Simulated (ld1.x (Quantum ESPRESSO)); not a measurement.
What the settings do to the ultrasoft potential of Am

Base potential:

```
Element                 : americium (Am)
Generator               : ld1.x (Quantum ESPRESSO) 7.5
Type                    : ultrasoft
Functional              : LDA (PZ)
Relativity              : scalar-relativistic
Frozen core             : [Xe] 4f14 5d10
Valence charge          : 17
Reference configuration : 5f7 6s2 6p6 6d0 7s1 7p1
Partial waves           : 6s (bound): rcut 2.05, rcutus 2.50 bohr; 7s (bound): rcut 2.05, rcutus 2.50 bohr; 6p (bound): rcut 2.40, rcutus 2.50 bohr; 7p (bound): rcut 2.40, rcutus 2.50 bohr; 6d (bound, empty): rcut 2.30, rcutus 2.50 bohr; 6d channel at 1 Ry: rcut 2.30, rcutus 2.50 bohr; 5f (bound): rcut 1.30, rcutus 1.75 bohr; 5f channel at 2.15 Ry: rcut 1.30, rcutus 1.75 bohr
Local potential         : all-electron potential smoothed inside 2.00 bohr (lloc = -1)
Core correction         : Bessel-smoothed model core inside 1.80 bohr
Augmentation charge     : built from norm-conserving waves at rcut, not smoothed further
```

Cutoffs, loose and tight: the cutoffs (Ry, on a coarse ladder) from which the occupation-weighted sum of valence levels, in a spherical-Bessel basis at the reference potential, stays within 10 and 1 mRy of its value at 400 Ry. They do not see the model core or the augmentation charge, which bear on the density cutoff. Test errors are all-electron minus pseudo excitation energies from the reference, over the configurations 5f7 6s2 6p6 6d0 7s2 7p0; 5f7 6s2 6p6 6d0 7s1 7p0; 5f7 6s2 6p6 6d0 7s0 7p0; 5f7 6s2 6p6 6d1 7s0 7p0; 5f5 6s2 6p6 6d0 7s0 7p0; 5f7 6s1 6p6 6d0 7s2 7p0; 5f7 6s2 6p6 6d0 7s0 7p2 (two spin-polarised tests are not counted in the largest error). A dash means not determined; rows that change the core or the reference have their own tests. The largest error is taken over the tests solved by every variant that gives reliable tests at all: 5f7 6s2 6p6 6d0 7s0 7p0; 5f7 6s2 6p6 6d0 7s1 7p0; 5f7 6s2 6p6 6d0 7s2 7p0; 5f7 6s2 6p6 6d1 7s0 7p0.

Cutoffs are not given where the Bessel-basis levels miss the radial ones by over 6 mRy, ghosts where they miss by over 20 mRy; a channel whose overlap is not positive is not tested.

A file whose overlap is not positive is unfit for use, and its test errors describe a broken file.

| change | outcome | bound ghosts | largest test error (meV) |
| --- | --- | --- | --- |
| base | generated, overlap not positive | not determined (overlap not positive) | +1666 |
| local potential all-electron potential smoothed inside 1.04 bohr (lloc = -1) | failed: run_pseudo: Errors in PS-KS equation | – | – |
| local potential all-electron potential smoothed inside 1.28 bohr (lloc = -1) | failed: run_pseudo: Errors in PS-KS equation | – | – |
| local potential all-electron potential smoothed inside 1.48 bohr (lloc = -1) | failed: run_pseudo: Errors in PS-KS equation | – | – |
| local potential all-electron potential smoothed inside 1.74 bohr (lloc = -1) | failed: chargeps: negative rho | – | – |
| local potential all-electron potential smoothed inside 2.12 bohr (lloc = -1) | generated, overlap not positive | not determined (overlap not positive) | +1683 |
| local potential all-electron potential smoothed inside 2.38 bohr (lloc = -1) | failed: chargeps: negative rho | – | – |
| local potential all-electron potential smoothed inside 2.58 bohr (lloc = -1) | failed: chargeps: negative rho | – | – |
| local potential all-electron potential smoothed inside 2.88 bohr (lloc = -1) | failed: chargeps: negative rho | – | – |

Reading the sweep of the rcloc (base included, trends over the rows without a ghost): The generation fails at 1.04, 1.28, 1.48, 1.74, 2.38, 2.58, 2.88 bohr.

Run times: 9 timed runs behind this (7 unconverged or failed) lasted 0.68 to 3 s of wall time each (median 0.82 s), on one thread (processor not recorded).
